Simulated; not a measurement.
Reactions of `F[SiH2][SiH2]Cl`.

Program: an electronic-structure code. Geometries: PBE0-D4/def2-TZVP. ΔE: electronic, gas phase. CBS: MP2 limit from def2 TZ/QZ plus the TZ coupled-cluster correction, frozen cores. Small cases extrapolate CCSD(T) itself. No spin–orbit coupling; open shells (•) take unrestricted orbitals. Spin–orbit coupling would lower the free atoms: a little for Cl, F, Si. Elements past krypton have def2 core potentials. Bonds to I, Sn are less sure, by a few kJ/mol each and by 10 to 20 or more in all where they break to atoms, as the def2 sets lack core-valence functions. Each species was taken in one conformer, which may not be the lowest.

```
                                                                   reaction  CCSD(T)/CBS(def2) (kJ/mol)
`F[SiH2][SiH2]Cl` + `[CH3][SnH2][F]` → `F[SiH2][CH2][SnH2][F]` + `[SiH3]Cl`                         -28
              `F[SiH2][SiH2]Cl` + `N[SiH3]` → `[SiH3]N[SiH2][SiH2]Cl` + H–F                           ?
                             `F[SiH2][SiH2]Cl` + H₂ → `F[SiH2][SiH3]` + HCl                           ?
                           `F[SiH2][SiH2]Cl` + HI → `Cl[SiH2]I` + `F[SiH3]`                         -97
                            `F[SiH2][SiH2]Cl` + H• → `F[SiH][SiH2]Cl`• + H₂                         -57
                            `F[SiH2][SiH2]Cl` + H₂ → `[SiH3][SiH2]Cl` + H–F                          96
                                `F[SiH2][SiH2]Cl` → Cl• + F• + 4 H• + 2 Si•                           ?
                                  `F[SiH2][SiH2]Cl` → `[SiH3]Cl` + `F[SiH]`                         195
                     `F[SiH2][SiH2]Cl` + `[CH3]`• → `F[SiH][SiH2]Cl`• + CH₄                         -69
                    `F[SiH2][SiH2]Cl` + `O=CO` → `O=CO[SiH2]F` + `[SiH3]Cl`                        -107
```

Q: Fill in the missing values. (An estimate is asked.)

A: Computed: `F[SiH2][SiH2]Cl` + `N[SiH3]` → `[SiH3]N[SiH2][SiH2]Cl` + H–F: +63.0 kJ/mol; `F[SiH2][SiH2]Cl` + H₂ → `F[SiH2][SiH3]` + HCl: +69.9 kJ/mol; `F[SiH2][SiH2]Cl` → Cl• + F• + 4 H• + 2 Si•: +2542.2 kJ/mol.

Largest T1 diagnostic: 0.016, for `O=CO`.

Extrapolated directly: `F[SiH2][SiH2]Cl` → Cl• + F• + 4 H• + 2 Si•; `F[SiH2][SiH2]Cl` → `[SiH3]Cl` + `F[SiH]`.

Wall-clock times of runs on species here (2 to 13 atoms): PBE0-D4/def2-TZVP relaxation (20 runs), 0.15 s to 1.7 min each on 2 to 4 threads, plus one NVIDIA H100 GPU for one of the runs; PBE0-D4/def2-TZVP vibrational analysis (18 runs), 0.15 s to 4.7 min each on 2 to 4 threads. They ran on various AMD EPYC, Arm Neoverse and Intel Xeon processors (where recorded). Some hosts and some GPUs were shared, so the times are rough. The program was a development build.
